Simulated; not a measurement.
Cost and result up the ladder for trans-Co(H2O)2(acac)2 (C₁₀H₁₈CoO₆) (35 atoms). Total charge 0; quartet. Geometry: r2SCAN-D4/def2-SVP.

```xyz
35

Co   -0.0006    0.0002   -0.0002
O     1.5546   -0.8062    1.3438
H     2.0186   -1.2590    0.6207
H     0.9660   -1.4932    1.6969
O    -1.5554    0.8066   -1.3442
H    -0.9670    1.4939   -1.6972
H    -2.0194    1.2592   -0.6210
O    -1.0851   -1.5888    0.5717
C    -1.4235   -2.5539   -0.1855
C    -2.5516   -3.4194    0.3191
C    -0.8120   -2.8621   -1.4194
C     0.2953   -2.1663   -1.9497
C     0.9146   -2.6351   -3.2430
O     0.8446   -1.1546   -1.4076
H    -2.7696   -4.2714   -0.3386
H    -2.3061   -3.7862    1.3288
H    -3.4573   -2.7996    0.4240
H    -1.1886   -3.7230   -1.9754
H     0.4495   -3.5482   -3.6385
H     1.9927   -2.8059   -3.0905
H     0.8290   -1.8300   -3.9918
O     1.0866    1.5883   -0.5710
C     1.4266    2.5517    0.1877
C     2.5587    3.4138   -0.3135
C     0.8128    2.8613    1.4202
C    -0.2973    2.1681    1.9478
C    -0.9212    2.6403    3.2377
O    -0.8469    1.1569    1.4048
H     2.7759    4.2664    0.3439
H     3.4635    2.7916   -0.4132
H     2.3187    3.7794   -1.3250
H     1.1900    3.7214    1.9771
H    -0.4496    3.5472    3.6390
H    -0.8510    1.8325    3.9846
H    -1.9958    2.8238    3.0770
```

The program on 2 threads of AMD EPYC 7R13 on a shared host and a share (18 GiB) of an NVIDIA H100 80GB HBM3. Times are rough, and most runs start from the orbitals of an earlier one. CAM-B3LYP-D4/def2-TZVP serves as the yardstick here, not as an exact answer. Differences are given only for rows in sets of like size (and for xTB, whose basis is part of the method), since another set adds its own error. Binding counts from free atoms at the same level (Co quartet, O triplet, H doublet, C triplet; other spins of the atoms weren't run), without zero-point energy or a counterpoise term.

The 6-31G sets use Cartesian d functions. LC-ωPBE has ω = 0.4 bohr⁻¹. B3LYP takes the VWN-RPA correlation. Correlated methods freeze 21 core orbitals; core or outer-core shells of Co are correlated, in sets that lack core-valence functions. The rows differ in basis, and correlated rows in double-zeta sets carry the largest basis error. Single mean-field runs in def2-TZVP are fitted with def2-universal-jkfit.

Correlated methods converge slowly with the basis, most of all in double-zeta sets.

```json
{"level": "HF/6-31G", "functions": "209", "wall time": "6.5 s"}
{"level": "PBE0-D4/def2-TZVP", "functions": "649", "wall time": "9.5 s"}
{"level": "MP2/def2-SVP", "functions": "345", "wall time": "11 s"}
{"level": "CAM-B3LYP-D4/def2-TZVP (with forces)", "functions": "649", "wall time": "12 s"}
{"level": "LC-ωPBE/def2-TZVP", "functions": "649", "wall time": "13 s"}
{"level": "r2SCAN-D4/def2-TZVP", "functions": "649", "wall time": "13 s"}
{"level": "PBE0-D4/def2-SVP", "functions": "345", "wall time": "15 s"}
{"level": "B3LYP-D4/6-31G", "functions": "209", "wall time": "15 s"}
{"level": "PBE-D4/def2-SVP", "functions": "345", "wall time": "16 s"}
```

**Question.** Estimate what each level gives for the binding energy per atom (eV).

**Answer.** 
```tsv
level	binding energy per atom (eV)	difference from CAM-B3LYP-D4/def2-TZVP (eV)
HF/6-31G	2.92	–
PBE0-D4/def2-TZVP	4.42	0.01
MP2/def2-SVP	4.31	–
CAM-B3LYP-D4/def2-TZVP (with forces)	4.41	0.00
LC-ωPBE/def2-TZVP	4.38	-0.03
r2SCAN-D4/def2-TZVP	4.42	0.01
PBE0-D4/def2-SVP	4.49	–
B3LYP-D4/6-31G	4.27	–
PBE-D4/def2-SVP	4.61	–
```
